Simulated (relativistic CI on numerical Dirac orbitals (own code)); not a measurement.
**Slater and spin-orbit integrals, Lr XXVII**

Calculated at this level of theory: Dirac-Coulomb-Breit CI, KLI orbitals optimised for each configuration, QED by a radiative potential, unscaled Slater integrals (own radial code, finite nucleus).

Slater integrals F^k, G^k are unscaled and averaged over j, outside the closed core [Kr] 4d10 4f14; ζ comes from projecting the Hamiltonian with its Breit term on Σ l·s of the shell.

- 5s2 5p6 5d9: ζ(5d) = 67946 cm⁻¹; <r>(5d) = 0.6364, <r^2>(5d) = 0.4554 (bohr units).
- 5s2 5p6 5d8 5f: F^2(5d,5d) = 163990, F^4(5d,5d) = 113370, ζ(5d) = 68179, F^2(5d,5f) = 153270, F^4(5d,5f) = 104620, G^1(5d,5f) = 189900, G^3(5d,5f) = 121850, G^5(5d,5f) = 89009, ζ(5f) = 10942 cm⁻¹; <r>(5d) = 0.636, <r^2>(5d) = 0.4548, <r>(5f) = 0.6971, <r^2>(5f) = 0.5509 (bohr units).
- 5s2 5p5 5d10: ζ(5p) = 697470 cm⁻¹; <r>(5p) = 0.5758, <r^2>(5p) = 0.372 (bohr units).

(1) Give the Racah parameters of the d shell in 5s2 5p6 5d8 5f.

Averages of the first 10 configurations, taken without configuration mixing, which lowers the lowest level and can move excited configurations by several eV; other configurations of the list can lie among them:

```json
{"Configuration": "5s2 5p6 5d9", "Parity": "even", "States": "10", "Average energy above the lowest level (eV)": "9.8"}
{"Configuration": "5s2 5p6 5d8 5f", "Parity": "odd", "States": "630", "Average energy above the lowest level (eV)": "185.0"}
{"Configuration": "5s2 5p5 5d10", "Parity": "odd", "States": "6", "Average energy above the lowest level (eV)": "211.4"}
{"Configuration": "5s2 5p6 5d8 6s", "Parity": "even", "States": "90", "Average energy above the lowest level (eV)": "187.0"}
{"Configuration": "5s2 5p6 5d8 5g", "Parity": "even", "States": "810", "Average energy above the lowest level (eV)": "349.7"}
{"Configuration": "5s2 5p5 5d9 5f", "Parity": "even", "States": "840", "Average energy above the lowest level (eV)": "385.1"}
{"Configuration": "5s 5p6 5d10", "Parity": "even", "States": "2", "Average energy above the lowest level (eV)": "391.7"}
{"Configuration": "5s2 5p6 5d8 6p", "Parity": "odd", "States": "270", "Average energy above the lowest level (eV)": "259.6"}
{"Configuration": "5s2 5p6 5d7 5f 6s", "Parity": "odd", "States": "3360", "Average energy above the lowest level (eV)": "363.7"}
{"Configuration": "5s2 5p6 5d7 6s 6p", "Parity": "odd", "States": "1440", "Average energy above the lowest level (eV)": "438.6"}
```

## Answers

(1) B = F²/49 − 5F⁴/441 = 2061 cm⁻¹ and C = 35F⁴/441 = 8998 cm⁻¹.

Timing: the run behind this took 2.1 s on one thread of Intel Xeon 6975P-C (Granite Rapids). The host was shared with other jobs, which can slow a run.
